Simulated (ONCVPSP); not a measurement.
# fermium (Fm) ONCV: all-electron and pseudo phase curves

- Element: fermium (Fm)
- Generator: ONCVPSP 4.0.1
- Type: optimised norm-conserving Vanderbilt (ONCV)
- Functional: PBE
- Relativity: scalar-relativistic
- Frozen core: [Xe] 4f14 5d10 5f11
- Valence charge: 11
- Reference configuration: 6s2 6p6 6d1 7s1 (charge +1)
- Partial waves: 6s+7s: rc 2.30 bohr, ncon 4, nbas 8, qcut 6.3 1/bohr, 2 projectors; 6p: rc 1.55 bohr, ncon 4, nbas 7, qcut 4.4 1/bohr, 1 projector; 6d: rc 3.90 bohr, ncon 4, nbas 8, qcut 3.8 1/bohr, 2 projectors, debl 0.5 Ha
- Local potential: polynomial inside 1.35 bohr (lpopt 5, dvloc0 3 Ha)
- Core correction: Teter function, fcfact 4.25, rcfact 1.8

The phase is arctan(r·R′/R) of the radial function R(r), unwrapped; energies in Ha, scanned from -4 to 5 Ha. A pole is an energy at which the radial function vanishes at the test radius. The pseudo phase is shifted by a multiple of π to meet the all-electron one at the reference energy, and phase errors are pseudo minus all-electron; the curves can meet again beyond the range given. Levels narrower than the energy grid can be missing from the lists of poles.

Task: For each channel, where are the poles, and over which energies does the pseudopotential scatter like the atom?

Result:

| channel | radius (bohr) | reference energy (Ha) | poles, all-electron | poles, pseudo | unbroken range about the reference energy with phases within 0.05 rad | phase error 1 Ha above the reference energy (rad) |
| --- | --- | --- | --- | --- | --- | --- |
| s | 2.33 | -0.39 | -2.52, 2.44 | -2.52, 1.62, 2.58 | below 1.6 | -0.003 |
| p | 1.57 | -1.28 | 1.68 | 0.89, 4.00 | below 0.7 | -0.011 |
| d | 3.95 | -0.28 | -0.17, 1.22, 3.53 | -0.17, 1.25, 3.46, 4.47 | below 1.8 | +0.002 |

Note: no bound ghost flagged; GHOST(+) flagged for s at 44.7 eV, d at 98.9 eV.

Phases in the s channel:

```csv
E (Ha),all-electron,pseudo
-3.98,1.339,1.339
-3.50,1.294,1.294
-3.02,1.154,1.154
-2.54,-1.542,-1.542
-2.06,-1.790,-1.790
-1.58,-1.898,-1.898
-1.10,-2.054,-2.054
-0.62,-2.419,-2.419
-0.14,-3.424,-3.425
0.34,-4.197,-4.199
0.82,-4.457,-4.461
1.30,-4.575,-4.587
1.78,-4.646,-7.722
2.26,-4.696,-7.822
2.74,-4.738,-7.868
3.22,-4.780,-7.909
3.70,-4.829,-7.955
4.18,-4.899,-8.017
4.66,-5.032,-8.127
```

The ONCVPSP run behind this took 5 s of wall time on one thread (processor not recorded).
